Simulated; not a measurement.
Reactions of `F[CH2][GeH3]`.

Gas-phase electronic energies from the program, PBE0-D4/def2-TZVP geometries. CBS: MP2 limit from def2 TZ/QZ plus the TZ coupled-cluster correction, frozen cores. This one scheme is used for every species, atoms too. Functionals use def2-TZVPP. B3LYP here is the variant with VWN-RPA as its local correlation; programs differ in this. Open shells (•) are unrestricted, without spin–orbit coupling. Spin–orbit coupling would lower the free atoms: a little for C, F; clearly for Ge. Elements past krypton have def2 core potentials. For Ge, I outer-core shells are correlated without core-valence functions, so the limit isn't a true one: a few kJ/mol of doubt a bond, and 10 to 20 or more in all where bonds break to atoms. Scalar relativity is left out up to krypton. One conformer a species, not always the lowest.

```tsv
reaction	B3LYP-D4 (eV)	MP2/CBS(def2) (eV)	LDA (SPW92) (eV)	ωB97X-V (eV)	CCSD(T)/CBS(def2) (eV)
`F[CH2][GeH3]` + `CO[SiH](O)F` → `CO[SiH](F)[O][GeH3]` + `CF`	-0.76	-0.75	-0.53	-0.75	-0.73
`F[CH2][GeH3]` + HCl → `Cl[CH2][GeH3]` + H–F	-0.30	-0.56	-0.31	-0.30	-0.45
`F[CH2][GeH3]` + `OPO` → `O[P](O)[GeH3]` + `CF`	-0.41	-0.35	-0.42	-0.34	-0.35
`F[CH2][GeH3]` → `CF` + `[GeH2]`	1.27	1.58	1.84	1.51	1.44
`F[CH2][GeH3]` → `[CH]F` + GeH₄	3.80	4.11	4.42	3.84	3.82
`F[CH2][GeH3]` → `[CH3][GeH2][F]`	-1.78	-1.97	-1.65	-1.80	-1.86
`F[CH2][GeH3]` + H₂S → `S[CH2][GeH3]` + H–F	-0.45	-0.77	-0.50	-0.45	-0.63
`F[CH2][GeH3]` → `[CH2]` (triplet) + `[F][GeH3]`	3.06	3.14	3.99	3.23	3.10
`F[CH2][GeH3]` → C• + F• + Ge• + 5 H•	25.83	26.06	29.63	26.06	26.01
`F[CH2][GeH3]` + HI → `[GeH3][I]` + `CF`	-1.18	-1.27	-1.04	-1.16	-1.18
```

Largest T1 diagnostic: 0.018, for `[CH]F`.

Wall times of runs on species here (2 to 13 atoms): PBE0-D4/def2-TZVPP single point (19 runs), 0.15 to 4.4 s each on 2 to 4 threads, plus one NVIDIA H100 GPU for one of the runs; PBE0-D4/def2-TZVP vibrational analysis (19 runs), 1.2 s to 2.3 min each on 2 to 4 threads, plus one NVIDIA H100 GPU for one of the runs. They ran on various AMD EPYC, Arm Neoverse and Intel Xeon processors (where recorded). Some hosts and some GPUs were shared, so the times are rough. The program was a development build.
